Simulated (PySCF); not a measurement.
# Static response to an electric field

C₆H₄F₃NS.
Cartesian coordinates in Å at the PBE0-D3(BJ)/def2-SVP level; atoms count from 1:
```xyz
15
C6H4F3NS angstrom
F      2.094    1.390   -1.153
C      2.598    0.565   -0.240
F      2.632   -0.648   -0.782
F      3.840    0.943    0.030
S      1.661    0.598    1.316
C      0.100    0.042    0.677
C     -0.853    0.950    0.213
C     -2.067    0.451   -0.248
C     -2.272   -0.929   -0.221
N     -1.367   -1.799    0.221
C     -0.208   -1.323    0.661
H     -0.637    2.020    0.215
H     -2.846    1.120   -0.622
H     -3.219   -1.351   -0.574
H      0.530   -2.048    1.023
```

Level: PBE0/def2-SVPD (PySCF), static field, nuclei fixed, core orbitals frozen in the response. The polarisability tensor in these axes (au):

```
x   123.51   8.95  12.73
y     8.95  94.76  -1.00
z    12.73  -1.00  73.41
```

Problem. What are the eigenvalues, a third of the trace, and Δα (Δα² = ½Σ(αi − αj)² over the three pairs)?

Solution. Principal values 69.97, 93.03 and 128.68 au; mean 97.23 au = 14.41 Å³ = 16.03 × 10⁻⁴⁰ C²·m²/J; Δα = 51.24 au (53 % of the mean).

Problem. What is the dipole moment, and where does it point?

Solution. (-2.06, 1.49, 0.03) D, 2.54 D in size, pointing from the negative to the positive side. Measured along this direction, the outermost atoms are F4 and F3 at the negative end and H13 at the positive end.

Problem. In TDDFT the mean static polarisability is Σ f/ω² over all singlet excitations (ω in hartree). How much of it do the 6 lowest give? Their energies (eV) and oscillator strengths: 4.56, 0.0019; 4.84, 0.0028; 5.17, 0.0007; 5.49, 0.0538; 5.65, 0.0004; 6.11, 0.1241.

Solution. They add up to 3.97 au, 4.1 % of the 97.23 au; the largest single term is 2.46 au, from the state at 6.11 eV. Terms in order: 0.07, 0.09, 0.02, 1.32, 0.01, 2.46 au. Higher excitations give the rest. The strengths listed sum to 0.184.

Problem. Along which axes do the principal values lie, and how far do the nuclei extend along each?

Solution. Largest value along (0.95, 0.24, 0.21), where the nuclei span 7.37 Å; middle along (-0.21, 0.96, -0.18), 4.30 Å; least along (-0.25, 0.13, 0.96), 2.42 Å. The response follows the extents in order.

Problem. What depolarisation ratio follows for Rayleigh scattering of linearly polarised light, taking the static tensor?

Solution. ρ = 3Δα²/(45ᾱ² + 4Δα²) = 7875.4/(425384 + 10500.6) = 0.0181.

One conformer (not necessarily the lowest) at the PBE0-D3(BJ)/def2-SVP geometry, without solvent, vibrations or thermal averaging.

Cost: the TDDFT PBE0/def2-SVPD run behind this (15 atoms in its input) needed 94 s of wall time on one thread of Arm Neoverse V1, with a peak memory of 1.2 GiB. The host was shared with other jobs, which can slow a run.
